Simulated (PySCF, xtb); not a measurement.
Be(Br)(iPr) (C3H7BeBr), SMILES C[CH](C)[Be][Br].

GFN2-xTB (xtb) at its own geometry gives an orbital gap of 4.85 eV and a dipole moment of 3.21 D.

Coordinates come from a PBE0-D3(BJ)/def2-SVP optimisation. Other conformers were not sampled.

Task: What does PBE/def2-TZVP in PySCF give? (An estimate is asked for; the answer gives what the named calculation found.)

Result: gap 5.36 eV (levels -6.35 and -0.99 eV), dipole 0.94 D.
